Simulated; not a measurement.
Reactions of CH4ClFSeSi, SMILES `C[Se][SiH](F)Cl`.

Calculated with an electronic-structure code (gas phase, PBE0-D4/def2-TZVP geometries, no zero-point term in ΔE). CCSD(T)/CBS is the MP2 limit (def2-TZVPP, def2-QZVPP) plus CCSD(T) − MP2 in def2-TZVPP, frozen cores. This one scheme is used for every species. DFT in def2-TZVPP. B3LYP here is the variant with VWN-RPA as its local correlation; programs differ in this. Elements past krypton have def2 core potentials. For As, Ge, I, Se, Sn, Zr outer-core shells are correlated without core-valence functions, which leaves a few kJ/mol of doubt a bond. Scalar relativity is left out up to krypton. One conformer a species, not always the lowest. Close contacts that the SMILES don't draw, and that count in the energies: Al···F 2.14 Å in `FC[BH][AlH2]`.

```json
{"reaction": "`C[Se][SiH](F)Cl` + `C[NH][GeH3]` → dimethyl selenide + `F[SiH](Cl)[NH][GeH3]`", "PBE-D4 (kcal/mol)": "-12.6", "PBE0-D4 (kcal/mol)": "-13.7", "B2PLYP (kcal/mol)": "-16.5", "B3LYP-D4 (kcal/mol)": "-15.0"}
{"reaction": "`C[Se][SiH](F)Cl` + `CC1BO1` → `F[Si@H](Cl)[C@H]1BO1` + dimethyl selenide", "PBE-D4 (kcal/mol)": "17.5", "PBE0-D4 (kcal/mol)": "18.0", "B2PLYP (kcal/mol)": "16.2", "B3LYP-D4 (kcal/mol)": "16.8"}
{"reaction": "`C[Se][SiH](F)Cl` + `[NH2][SnH2][OH]` → `C[Se][SiH](O)F` + `[NH2][SnH2][Cl]`", "PBE-D4 (kcal/mol)": "-21.4", "PBE0-D4 (kcal/mol)": "-22.8", "B2PLYP (kcal/mol)": "-23.2", "B3LYP-D4 (kcal/mol)": "-23.3"}
{"reaction": "`C[Se][SiH](F)Cl` + `CC(=O)[O][GeH3]` → `C[Se]C(C)=O` + `F[SiH](Cl)[O][GeH3]`", "PBE-D4 (kcal/mol)": "-5.5", "PBE0-D4 (kcal/mol)": "-4.9", "B2PLYP (kcal/mol)": "-8.5", "B3LYP-D4 (kcal/mol)": "-8.3"}
{"reaction": "`C[Se][SiH](F)Cl` + `[NH2][GeH3]` → `F[SiH](Cl)[NH][GeH3]` + `C[SeH]`", "PBE-D4 (kcal/mol)": "-3.0", "PBE0-D4 (kcal/mol)": "-4.3", "B2PLYP (kcal/mol)": "-6.6", "B3LYP-D4 (kcal/mol)": "-5.8"}
{"reaction": "`C[Se][SiH](F)Cl` + `N=CC[SiH3]` → `C[Se]C=N` + `F[SiH](Cl)C[SiH3]`", "PBE-D4 (kcal/mol)": "9.1", "PBE0-D4 (kcal/mol)": "10.1", "B2PLYP (kcal/mol)": "9.1", "B3LYP-D4 (kcal/mol)": "9.5"}
{"reaction": "`C[Se][SiH](F)Cl` + `O[SiH2][AsH2]` → `C[Se][AsH2]` + `O[SiH2][SiH](F)Cl`", "PBE-D4 (kcal/mol)": "14.3", "PBE0-D4 (kcal/mol)": "15.6", "B2PLYP (kcal/mol)": "15.7", "B3LYP-D4 (kcal/mol)": "14.5"}
{"reaction": "`C[Se][SiH](F)Cl` + `OCO` → `C[Se]C(O)O` + `F[SiH2]Cl`", "PBE-D4 (kcal/mol)": "23.7", "PBE0-D4 (kcal/mol)": "24.7", "B2PLYP (kcal/mol)": "23.1", "B3LYP-D4 (kcal/mol)": "23.8"}
{"reaction": "`C[Se][SiH](F)Cl` + `C[N](C)[Zr]([F])([F])[I]` → `C[Se][Zr]([F])([F])[N](C)C` + `F[SiH](Cl)I`", "PBE-D4 (kcal/mol)": "10.5", "PBE0-D4 (kcal/mol)": "11.4", "B2PLYP (kcal/mol)": "11.9", "B3LYP-D4 (kcal/mol)": "11.0"}
{"reaction": "`C[Se][SiH](F)Cl` + `FC[BH][AlH2]` → `FC[SiH](F)Cl` + `C[Se][BH][AlH2]`", "PBE-D4 (kcal/mol)": "-3.4", "PBE0-D4 (kcal/mol)": "-3.1", "B2PLYP (kcal/mol)": "-3.5", "B3LYP-D4 (kcal/mol)": "-2.7"}
```

(1) Give the CCSD(T)/CBS values in the same order. (Best estimate.)

Largest T1 diagnostic: 0.015, for `C[Se][Zr]([F])([F])[N](C)C`.

Results:

(1) Computed: -15.8, 17.1, -22.2, -7.9, -5.8, 10.4, 17.4, 24.1, 11.3, -2.9 kcal/mol.

Wall-clock times of runs on species here (5 to 17 atoms): PBE-D4/def2-TZVPP single point (29 runs), 1.1 to 7 s each on 2 to 4 threads, plus one NVIDIA H100 GPU for 2 of the runs; PBE0-D4/def2-TZVPP single point (29 runs), 1 to 13 s each on 2 to 4 threads, plus one NVIDIA H100 GPU for 2 of the runs; CCSD(T)/def2-QZVPP single point (3 runs), 3.1 to 14 s each on one NVIDIA H100 GPU, with 2 threads; MP2/def2-QZVPP single point (26 runs), 8 to 44 s each on 2 to 4 threads, plus one NVIDIA H100 GPU for 2 of the runs; CCSD(T)/def2-TZVPP single point (29 runs), 2.3 s to 7.1 min each on 2 to 4 threads, plus one NVIDIA H100 GPU for 3 of the runs; PBE0-D4/def2-TZVP vibrational analysis (18 runs), 21 s to 5.1 min each on 2 to 4 threads, plus one NVIDIA H100 GPU for one of the runs. They ran on various AMD EPYC, Arm Neoverse and Intel Xeon processors (where recorded). Some hosts and some GPUs were shared, so the times are rough. The program was a development build.
